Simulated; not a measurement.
Mulliken charges of CH3F2STa, SMILES `[CH3][Ta]([F])([F])=[S]` from B3LYP/def2-TZVPP (PBE0-D4/def2-TZVP geometry).

```
atom   x (Å)   y (Å)   z (Å)  charge (e)
  C1  -0.927  -0.090   0.601      -0.436
 Ta2   0.839  -0.028  -0.585       0.948
  F3   1.981  -1.337   0.089      -0.302
  F4   0.301  -0.235  -2.357      -0.302
  S5   1.630   1.943  -0.240      -0.269
  H6  -1.407  -1.070   0.489       0.108
  H7  -0.694   0.073   1.657       0.127
  H8  -1.632   0.688   0.291       0.127
```

**Question.** By hand: the dipole of these point charges (1 e Å = 4.8032 D).

**Answer.** Σ q r = (-0.375, -0.054, 0.233) e Å, of length 0.445 e Å = 2.14 D.

**Question.** How does the dipole of the full density compare? (Best estimate.)

**Answer.** The calculation gave: (-0.384, -0.348, 0.107) e Å, 2.54 D; the point charges give 0.84 times that, at 37° from its direction.

Point charges leave out the atoms' own dipoles, such as those of lone pairs, and Mulliken's split depends on the basis, so the two needn't agree.

B3LYP here is the variant with VWN-RPA as its local correlation; programs differ in this.

Wall times of runs on this molecule (8 atoms): PBE0-D4/def2-TZVPP single point, 2.7 s; PBE0-D4/def2-TZVP relaxation, 19 s; PBE0-D4/def2-TZVP vibrational analysis, 97 s. They ran on 4 threads of Arm Neoverse V2. The hosts were shared, so the times are rough. The program was a development build.
